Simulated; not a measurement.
Species: Ho2+. Configuration: [Xe] 4f11.

All-electron calculation, Dirac Kohn-Sham, PBEsol, spin-unpolarised, spherical densities, finite nucleus; open shells are shared between the two j in proportion to 2j + 1; Fermi nuclear charge, rms radius 5.2022 fm. Program: a radial shooting solver on a logarithmic mesh with Libxc functionals.

Energy parts (hartree):
| part | energy |
|---|---|
| total | -12622.4932 |
| kinetic | 13884.5026 |
| electron-nucleus | -31145.9933 |
| Hartree | 4906.3392 |
| exchange-correlation | -267.3417 |

Orbitals (lengths in bohr, moments of r in powers of bohr):
orbital,occ.,eigenvalue (hartree),<r^2>
1s1/2,2,-2036.486,0.0005886
2s1/2,2,-340.9028,0.009116
2p1/2,2,-324.5603,0.006584
2p3/2,4,-293.0884,0.007806
3s1/2,2,-76.52779,0.06034
3p1/2,2,-69.36505,0.05591
3p3/2,4,-62.79249,0.06281
3d3/2,4,-50.48633,0.04962
3d5/2,6,-49.04968,0.05154
4s1/2,2,-15.51962,0.3043
4p1/2,2,-12.67507,0.3184
4p3/2,4,-11.19876,0.3568
4d3/2,4,-6.51126,0.4051
4d5/2,6,-6.24348,0.4204
5s1/2,2,-2.37352,1.835
5p1/2,2,-1.60606,2.348
5p3/2,4,-1.41960,2.703
4f5/2,4.71429,-0.65549,0.9399
4f7/2,6.28571,-0.61943,0.9888
6s1/2,0,-0.53307,12.55
5d3/2,0,-0.50190,6.824
5d5/2,0,-0.48907,7.148

The highest occupied level is 4f7/2 at -16.856 eV. For comparison, the ionisation energy in NIST's Atomic Spectra Database is 22.79 eV (semi-empirical). In exact Kohn-Sham theory the highest level is minus the ionisation energy, but local and semilocal functionals leave it too shallow, through self-interaction and a potential that decays too fast; potentials with the right tail come closer. The electron density at the nucleus is 8.042e+05 e/bohr^3. The density falls to 0.001 e/bohr^3 at r = 3.37 bohr. Summed over all electrons, <r^2> = 37.70 bohr^2, which gives a Langevin (diamagnetic) susceptibility term of -29.9 x 10^-6 cm^3/mol.

Beside tabulated values, note that spin-unpolarised runs miss the spin-polarisation part of the exchange energy of open shells.

Timing: the calculation behind this needed 0.16 s on one thread (processor not recorded).
